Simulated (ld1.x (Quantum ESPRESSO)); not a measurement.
# Pseudopotential generation for La (Z = 57): TM, PBEsol, fully relativistic.

The input file (ld1.x (Quantum ESPRESSO) 7.5):

```
&input
   title='La', zed=57., rel=2, dft='PBESOL', iswitch=3,
   config='[Xe] 4f0 5d1 6s2 6p0', rel_dist='average',
   nld=7, rlderiv=3.05, eminld=-5.0, emaxld=5.0, deld=0.02
 /
 &inputp
   pseudotype=2, tm=.true., lloc=1,
   nlcc=.true., new_core_ps=.true., rcore=0.50,
   file_pseudopw='La.UPF', file_wfcaegen='ae.wfc', file_wfcncgen='nc.wfc', file_beta='beta', file_chi='chi'
 /
4
5S  1  0   2.00   0.00  1.40  1.40  0.0
5D  3  2   1.00   0.00  2.80  2.80  0.0
4F  4  3   0.00   0.00  1.40  1.40  0.0
5P  2  1   6.00   0.00  0.65  0.65  0.0
 &test
   configts(1)='4f0 5s2 5p6 5d1 6s2 6p0'
 /
```

Command:

```bash
ld1.x < La.in > La.out
```

Output (shortened: banner, matrices, multipoles, cross overlaps and the repeated all-electron block are left out):

```
[... start of the log left out ...]
      Wfc   5S  rcut= 1.394  Using Troullier-Martins method

      Wfc   5D  rcut= 2.807  Using Troullier-Martins method

      Wfc   5D  rcut= 2.807  Using Troullier-Martins method

      Wfc   4F  rcut= 1.394  Using Troullier-Martins method

      Wfc   4F  rcut= 1.394  Using Troullier-Martins method

       Warning: n=2, l=1 expected 0 nodes, found 1
       Setting wfc to zero for this iteration
       (This warning will only be printed once per wavefunction)

       Warning: n=2, l=0 expected 1 nodes, found 2
       Setting wfc to zero for this iteration
       (This warning will only be printed once per wavefunction)

     ------------------- End of pseudopotential generation -------------------

     Computing logarithmic derivative in   3.04414

       Warning: n=1, l=0 expected 0 nodes, found 1
       Setting wfc to zero for this iteration
       (This warning will only be printed once per wavefunction)

       Warning: n=3, l=2 expected 0 nodes, found 1
       Setting wfc to zero for this iteration
       (This warning will only be printed once per wavefunction)

 %%%%%%%%%%%%%%%%%%%%%%%%%%%%%%%%%%%%%%%%%%%%%%%%%%%%%%%%%%%%%%%%%%%%%%%%%%%%%%
     Error in routine run_pseudo (1):
     Errors in PS-KS equation
 %%%%%%%%%%%%%%%%%%%%%%%%%%%%%%%%%%%%%%%%%%%%%%%%%%%%%%%%%%%%%%%%%%%%%%%%%%%%%%

     stopping ...
```

The run stopped because the pseudo-atom solver did not find the valence states with the expected number of nodes, which is the usual sign of a ghost state.

The run took about 0.77 s on one core of a shared server CPU.
